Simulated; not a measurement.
Start from `CC(C)(C)[NH][In]([F])[F]` and change one atom or group to get `CC(C)(C)[NH][Sn]([CH3])([CH3])[Cl]`.

PBE0-D4/def2-TZVP geometries, multiplicity 1. Each molecule was computed in one conformer, which needn't be the lowest.

Elements past krypton have def2 core potentials.

```tsv
property	`CC(C)(C)[NH][In]([F])[F]`
HOMO–LUMO gap (ωB97M-V/def2-TZVPP) / eV	9.60
HOMO–LUMO gap (B3LYP/def2-TZVPP) / eV	4.88
LUMO energy (ωB97M-V/def2-TZVPP) / eV	-0.16
HOMO energy (B3LYP/def2-TZVPP) / eV	-7.25
size of the dipole moment (PBE/def2-TZVPP) / D	4.60
HOMO energy (ωB97M-V/def2-TZVPP) / eV	-9.76
```

Task: Give the same properties after the change, and the shifts. (Estimate.)

Result: The calculation gave: 
| property | `CC(C)(C)[NH][Sn]([CH3])([CH3])[Cl]` | shift |
| --- | --- | --- |
| HOMO–LUMO gap (ωB97M-V/def2-TZVPP) / eV | 10.50 | 0.90 |
| HOMO–LUMO gap (B3LYP/def2-TZVPP) / eV | 6.03 | 1.15 |
| LUMO energy (ωB97M-V/def2-TZVPP) / eV | 1.52 | 1.68 |
| HOMO energy (B3LYP/def2-TZVPP) / eV | -6.43 | 0.82 |
| size of the dipole moment (PBE/def2-TZVPP) / D | 2.61 | -1.99 |
| HOMO energy (ωB97M-V/def2-TZVPP) / eV | -8.97 | 0.79 |

With PBE0 the HOMO rises by 0.79 eV and the LUMO rises by 1.94 eV, so the gap widens by about 1.15 eV. PBE moves the HOMO by 0.79 eV and ωB97M-V by 0.79 eV. Dipoles are sizes alone; their direction can turn.

B3LYP here is the variant with VWN-RPA as its local correlation; programs differ in this.

Positive LUMOs are unbound, so they and the gaps depend on the basis.

Wall-clock times of runs on species here (18 to 25 atoms): PBE0-D4/def2-TZVPP single point (2 runs), 1.9 to 6.5 s each; B97M-V/def2-TZVPP single point (2 runs), 3.1 to 7.5 s each; wB97M-V/def2-TZVPP single point (2 runs), 4.3 to 17 s each; PBE0-D4/def2-TZVP relaxation (2 runs), 21 to 45 s each. They ran on one NVIDIA H100 GPU, with 2 to 6 threads (processor not recorded). Some GPUs were shared with other jobs. The program was a development build.
